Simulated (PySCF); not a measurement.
Identify the unknown among the candidates.

All candidates are C2H9F3SSi3.

| technique | computed result |
| --- | --- |
| Dipole | 2.51 D [PBE0/pcSseg-1] |
| Rotational structure | rotational constants A, B, C: 2.073, 0.318, 0.299 GHz [GFN2-xTB] |
| NMR, other nuclei | isotropic shieldings of nuclei other than C and H, by class: 251 (3 F), 385 (1 Si), 464 (1 Si), 478 (1 Si), 694 (1 S) ppm [GIAO PBE0/pcSseg-1] |
| 1H NMR | chemical shifts (computed TMS as zero) by class: 4.94 (2 H), 3.62 (3 H), 3.48 (2 H), 3.08 (2 H) ppm [GIAO PBE0/pcSseg-1] |
| 13C NMR | chemical shifts (computed TMS as zero) by class: 135.5 (1 C), 42.2 (1 C) ppm [GIAO PBE0/pcSseg-1] |

Gas-phase values; electronic properties from PySCF, density fitting. Levels stand in brackets. Geometry: GFN2-xTB, one conformer, isolated molecule. Each NMR value is the plain mean over a class of atoms that symmetry, rotation or inversion makes alike.

Task: Which candidate is it?
A. `FC(F)(F)[SiH2]CS[SiH2][SiH3]`
B. `FC(F)(F)SC([SiH3])([SiH3])[SiH3]`
C. `FC(F)(F)CS[SiH2][SiH2][SiH3]`

Result: C. It is `FC(F)(F)CS[SiH2][SiH2][SiH3]`. Numbering: `[F:1][C:2]([F:3])([F:4])[CH2:5][S:6][SiH2:7][SiH2:8][SiH3:9]`. Its formula, C2H9F3SSi3, gives 0 degrees of unsaturation, so no ring and no π bond. 2 carbons fall into 2 classes; from least to most shielded: CF3 carbon [C2] (135.5 ppm), sp3 carbon bound to sulfur [C5] (42.2 ppm). Hydrogen classes from least to most shielded: 2 H on an SiH2 silicon, Si7 (4.94 ppm, a mean of values up to 0.6 ppm apart in this geometry), 3 H on an SiH3 silicon, Si9 (3.62 ppm), 2 H on an SiH2 silicon, Si8 (3.48 ppm), 2 H on an sp3 carbon bound to sulfur, C5 (3.08 ppm). The other shieldings belong to: 251 ppm, fluorine of a CF3 group [F1/F3/F4]; 385 ppm, SiH2 silicon [Si7]; 464 ppm, SiH3 silicon [Si9]; 478 ppm, SiH2 silicon [Si8]; 694 ppm, sulfur bonded to C and Si [S6]. The optimised geometry has point group C1 and is an asymmetric top.

The others, at the same levels:
- `FC(F)(F)SC([SiH3])([SiH3])[SiH3]` fails: its computed 13C shifts are 144.4 (1 C), 0.1 (1 C) ppm, 1H shifts are 4.26 (9 H) ppm and rotational constant A is 1.205 GHz (against 2.073 GHz).
- `FC(F)(F)[SiH2]CS[SiH2][SiH3]` fails: its computed 13C shifts are 138.9 (1 C), 13.6 (1 C) ppm, 1H shifts are 4.77 (2 H), 4.31 (2 H), 3.59 (3 H), 2.06 (2 H) ppm and rotational constant A is 2.887 GHz (against 2.073 GHz).

Each candidate is one conformer, not necessarily the lowest. Dipoles, sizes and rotational constants follow the conformer. The torsions of the flexible species, by atom-mapped SMILES:
- `[F:1][C:2]([F:3])([F:4])[CH2:5][S:6][SiH2:7][SiH2:8][SiH3:9]`: F1–C2–C5–S6 69°, C2–C5–S6–Si7 -78°, C5–S6–Si7–Si8 -156°, S6–Si7–Si8–Si9 51°
- `[F:1][C:2]([F:3])([F:4])[S:5][C:6]([SiH3:7])([SiH3:8])[SiH3:9]`: F1–C2–S5–C6 165°, C2–S5–C6–Si7 161°
- `[F:1][C:2]([F:3])([F:4])[SiH2:5][CH2:6][S:7][SiH2:8][SiH3:9]`: F1–C2–Si5–C6 -60°, C2–Si5–C6–S7 180°, Si5–C6–S7–Si8 180°, C6–S7–Si8–Si9 180°

Time and hardware: 3 timed runs behind this (PBE0/pcSseg-1 NMR shielding; inputs of 18 atoms) took 87 s to 1.8 min of wall time each, on one thread of Arm Neoverse N1. The hosts were shared with other jobs, which can slow a run.
